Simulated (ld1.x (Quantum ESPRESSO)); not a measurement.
**Kr (Z = 36): PAW pseudisation with PBEsol, scalar-relativistic reference atom.**

ld1.x (Quantum ESPRESSO) 7.5 was run on this input:

```
&input
   title='Kr', zed=36., rel=1, dft='PBESOL', iswitch=3,
   config='[Kr] 4f-2',
   nld=4, rlderiv=1.50, eminld=-8.0, emaxld=5.0, deld=0.04
 /
 &inputp
   pseudotype=3, lpaw=.true., tm=.true., lloc=-1, rcloc=1.15,
   nlcc=.true., new_core_ps=.true., rcore=0.40,
   which_augfun='PSQ', rmatch_augfun=0.75,
   file_pseudopw='Kr.UPF', file_wfcaegen='ae.wfc', file_wfcncgen='nc.wfc', file_beta='beta', file_chi='chi', file_wfcusgen='us.wfc'
 /
7
4S  1  0   2.00   0.00  1.00  1.30  0.0
4S  1  0   0.00   2.60  1.00  1.30  0.0
4P  2  1   6.00   0.00  1.15  1.35  0.0
4P  2  1   0.00  -0.05  1.15  1.35  0.0
3D  3  2  10.00   0.00  0.70  0.85  0.0
3D  3  2   0.00  -4.45  0.70  0.85  0.0
4F  4  3  -2.00   0.45  0.85  1.05  0.0
 &test
   configts(1)='3d10 4s2 4p6'
 /
```

Command:

```bash
ld1.x < Kr.in > Kr.out
```

The program printed (shortened: banner, matrices, multipoles, cross overlaps and the repeated all-electron block are left out):

```
[... start of the log left out ...]
     s(2S/2S) =  1.000000  <r> =   0.1836  <r2> =    0.0398  r(max) =   0.1540
     s(2P/2P) =  1.000000  <r> =   0.1602  <r2> =    0.0314  r(max) =   0.1229
     s(3S/3S) =  1.000000  <r> =   0.5308  <r2> =    0.3239  r(max) =   0.4684
     s(3P/3P) =  1.000000  <r> =   0.5409  <r2> =    0.3424  r(max) =   0.4625
     s(4S/4S) =  1.000000  <r> =   1.5715  <r2> =    2.8333  r(max) =   1.3384
     s(4P/4P) =  1.000000  <r> =   1.9433  <r2> =    4.4486  r(max) =   1.5550
     s(3D/3D) =  1.000000  <r> =   0.5560  <r2> =    0.3812  r(max) =   0.4133

     ------------------------ End of All-electron run ------------------------

     --------------------- Generating PAW atomic setup --------------------

      Generating local potential from pseudized AE potential:
      Matching radius rcloc =   1.1500

      Local pseudo, rcloc= 1.152 Estimated cut-off energy=    18.49 Ry

      Computing core charge for nlcc:

       r > 0.40 : true rho core
      Core charge pseudized with two Bessel functions
      Integrated core pseudo-charge :   9.09
      Wfc-us  4S rcutus= 1.305  Estimated cut-off energy=    25.79 Ry
      Wfc-us  4S rcutus= 1.305  Estimated cut-off energy=    32.85 Ry
      Wfc-us  4P rcutus= 1.338  Estimated cut-off energy=    40.43 Ry
      Wfc-us  4P rcutus= 1.338  Estimated cut-off energy=    41.22 Ry
      Wfc-us  3D rcutus= 0.853  Estimated cut-off energy=   162.16 Ry
      Wfc-us  3D rcutus= 0.853  Estimated cut-off energy=   178.59 Ry
      l=   2 integral=    0.000002507 r(ikk)     1.226274929

 %%%%%%%%%%%%%%%%%%%%%%%%%%%%%%%%%%%%%%%%%%%%%%%%%%%%%%%%%%%%%%%%%%%%%%%%%%%%%%
     Error in routine compute_chi (1):
     chi too large beyond r_c
 %%%%%%%%%%%%%%%%%%%%%%%%%%%%%%%%%%%%%%%%%%%%%%%%%%%%%%%%%%%%%%%%%%%%%%%%%%%%%%

     stopping ...
```

The run stopped because the function χ = (ε − T − V_loc)φ does not vanish beyond the cutoff radius.

The run took about 0.13 s on one core of a shared server CPU.
